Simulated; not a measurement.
Lr32+, 71 electrons, occupied as [Xe] 4f14 5d3 (the NIST ground configuration). All-electron calculation, scalar-relativistic Kohn-Sham, BLYP, spin-polarised, spherical densities, finite nucleus; open shells are filled with parallel spins first (spin-orbit coupling, left out, can overturn this in heavy ions); Fermi nuclear charge, rms radius 5.95 fm (estimated from 0.836 A^(1/3) + 0.57 fm). Program: a radial shooting solver on a logarithmic mesh with Libxc functionals.

Radial electron density D(r) = 4 pi r^2 rho(r):

| r (bohr) | D(r) (e/bohr) | spin D(r) |
|---|---|---|
| 0.0008291 | 33.14 | -0.000351 |
| 0.0009424 | 38.40 | -0.000404 |
| 0.001071 | 44.34 | -0.000463 |
| 0.001227 | 51.43 | -0.000532 |
| 0.001395 | 58.86 | -0.000603 |
| 0.001598 | 67.54 | -0.000683 |
| 0.001816 | 76.43 | -0.000762 |
| 0.002064 | 85.92 | -0.000843 |
| 0.002365 | 96.51 | -0.000928 |
| 0.002688 | 106.8 | -0.00100 |
| 0.003079 | 117.6 | -0.00108 |
| 0.0035 | 127.4 | -0.00114 |
| 0.003977 | 136.5 | -0.00118 |
| 0.004557 | 144.6 | -0.00120 |
| 0.005179 | 150.5 | -0.00120 |
| 0.005934 | 154.4 | -0.00117 |
| 0.006744 | 155.4 | -0.00109 |
| 0.007665 | 154.0 | -0.000964 |
| 0.008781 | 150.0 | -0.000705 |
| 0.009981 | 144.7 | -0.000233 |
| 0.01143 | 138.9 | 0.000773 |
| 0.013 | 134.8 | 0.00267 |
| 0.01477 | 133.9 | 0.00636 |
| 0.01692 | 138.0 | 0.0139 |
| 0.01923 | 147.4 | 0.0271 |
| 0.02204 | 162.7 | 0.0520 |
| 0.02504 | 179.9 | 0.0919 |
| 0.02846 | 196.0 | 0.156 |
| 0.03261 | 207.4 | 0.260 |
| 0.03706 | 209.2 | 0.403 |
| 0.04212 | 201.5 | 0.594 |
| 0.04826 | 186.2 | 0.843 |
| 0.05485 | 171.9 | 1.09 |
| 0.06284 | 164.9 | 1.32 |
| 0.07142 | 170.4 | 1.43 |
| 0.08118 | 185.4 | 1.35 |
| 0.093 | 201.3 | 1.02 |
| 0.1057 | 204.6 | 0.555 |
| 0.1211 | 189.3 | 0.0992 |
| 0.1376 | 163.1 | -0.00438 |
| 0.1564 | 139.5 | 0.419 |
| 0.1792 | 130.9 | 1.38 |
| 0.2037 | 139.0 | 2.32 |
| 0.2334 | 150.5 | 2.67 |
| 0.2652 | 148.1 | 2.01 |
| 0.3015 | 127.6 | 0.767 |
| 0.3454 | 95.16 | -0.0429 |
| 0.3925 | 68.10 | 0.705 |
| 0.4497 | 50.53 | 3.16 |
| 0.5111 | 41.58 | 5.84 |
| 0.5809 | 33.63 | 7.28 |
| 0.6656 | 23.19 | 6.63 |
| 0.7564 | 13.26 | 4.60 |
| 0.8667 | 5.635 | 2.32 |
| 0.985 | 1.917 | 0.914 |
| 1.119 | 0.4884 | 0.267 |
| 1.283 | 0.08091 | 0.0503 |
| 1.458 | 0.01032 | 0.00717 |
| 1.67 | 0.0007307 | 0.000563 |

D(r) has 4 maxima, at r = 0.00669, 0.0356, 0.102, 0.245 bohr, and minima at 0.0143, 0.0633, 0.178 bohr, inside which lie 1.80, 10.68, 30.30 electrons.

Time and hardware: the calculation behind this took 0.27 s of wall time on one thread (processor not recorded).
